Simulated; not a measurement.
`[CH3][Ge]([OH])([OH])[Cl]` → `[CH3][Ge]([OH])[Cl]`• + `[OH]`•  (homolysis of the Ge–O bond)

Calculated with an electronic-structure code (gas phase, PBE0-D4/def2-TZVP geometries, no zero-point term in ΔE). CCSD(T)/CBS adds triple-zeta CCSD(T) − MP2 to the extrapolated MP2 energy (def2 sets, frozen cores). This one scheme is used for every species. Functionals use def2-TZVPP. Open shells (•) are unrestricted, without spin–orbit coupling. For Ge outer-core shells are correlated without core-valence functions, which leaves a few kJ/mol of doubt a bond. Scalar relativity is left out up to krypton. One conformer a species, not always the lowest.

```
           level  ΔE (kcal/mol)
          revPBE           98.4
CCSD(T)/def2-SVP          106.3
```

(1) What does CCSD(T)/CBS give? (Estimate.)

Largest T1 diagnostic among the species: 0.013.

## Answers

(1) The program gave: +112.7 kcal/mol. The listed levels differ from it by -14.3, -6.4 kcal/mol.

The D4 term adds +2.1 kcal/mol with B3LYP and +1.1 kcal/mol with PBE0; it sums over pairs of atoms, weighted by their polarisabilities, and B3LYP, whose exchange is more repulsive, gets the larger term. At CCSD(T), def2-SVP lies −6.4 kcal/mol from the extrapolated value and def2-TZVPP −2.6 kcal/mol: correlation converges slowly with the basis, and small sets miss more of it in the bonded molecule than in its fragments.

B3LYP here is the variant with VWN-RPA as its local correlation; programs differ in this.

CCSD(T)/CBS has its own doubt, a few kJ/mol and more with outer-core shells, so smaller differences from it don't rank the levels.

Wall-clock times of runs on species here (2 to 10 atoms): PBE0-D4/def2-TZVPP single point (3 runs), 0.41 to 5.5 s each; CCSD(T)/def2-SVP single point (3 runs), 0.45 to 12 s each; PBE0-D4/def2-TZVP relaxation (3 runs), 1.4 to 51 s each; PBE0-D4/def2-TZVP vibrational analysis (3 runs), 2.7 s to 3.1 min each; CCSD(T)/def2-TZVPP single point (3 runs), 1.1 s to 5.1 min each. They ran on 2 to 4 threads of AMD EPYC 7R13 (where recorded). Some hosts were shared, and the program was a development build.
